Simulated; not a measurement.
Reactions of `OB[SiH2][AlH2]`.

Calculated with an electronic-structure code (gas phase, PBE0-D4/def2-TZVP geometries, no zero-point term in ΔE). CCSD(T)/CBS adds triple-zeta CCSD(T) − MP2 to the extrapolated MP2 energy (def2 sets, frozen cores). This one scheme is used for every species. Functionals use def2-TZVPP. Each species was taken in one conformer, which may not be the lowest.

| reaction | ωB97X-V (kJ/mol) | MP2/CBS(def2) (kJ/mol) |
| --- | --- | --- |
| `OB[SiH2][AlH2]` + H₂O → `OBO` + `[AlH2][SiH3]` | -156 | -153 |
| `OB[SiH2][AlH2]` + `FBC[SiH3]` → `[AlH2][SiH2]BC[SiH3]` + `OBF` | -14 | -21 |
| `OB[SiH2][AlH2]` + `CN[SiH2]C=O` → `O=C[SiH2][SiH2][AlH2]` + `CNBO` | -99 | -100 |
| `OB[SiH2][AlH2]` + H₂O → `O[SiH2][AlH2]` + `BO` | -88 | -90 |
| `OB[SiH2][AlH2]` + `F[SiH3]` → `OB[SiH2][SiH2]F` + `[AlH3]` | 6 | 11 |
| `OB[SiH2][AlH2]` + CH₄ → `CB[SiH2][AlH2]` + H₂O | 137 | 131 |
| `OB[SiH2][AlH2]` + CH₃NH₂ → `CN[SiH2][AlH2]` + `BO` | -43 | -52 |
| `OB[SiH2][AlH2]` + `C[SiH3]` → `[AlH2][SiH2]BC[SiH3]` + H₂O | 117 | 104 |
| `OB[SiH2][AlH2]` → `O[BH][AlH2]` + `[SiH2]` | 275 | 281 |
| `OB[SiH2][AlH2]` + H–F → `F[SiH2][AlH2]` + `BO` | -132 | -131 |

Give the CCSD(T)/CBS values in the same order. (Best estimate.)

The program gave: -150, -19, -100, -84, 11, 131, -44, 108, 266, -126 kJ/mol.

Largest T1 diagnostic: 0.016, for `O=C[SiH2][SiH2][AlH2]`.

Wall-clock times of runs on species here (2 to 15 atoms): PBE0-D4/def2-TZVPP single point (24 runs), 0.15 to 5.5 s each; PBE0-D4/def2-TZVP vibrational analysis (18 runs), 0.8 s to 4.4 min each. They ran on 2 to 4 threads of various AMD EPYC and Arm Neoverse processors (where recorded). Some hosts were shared with other jobs. The program was a development build.
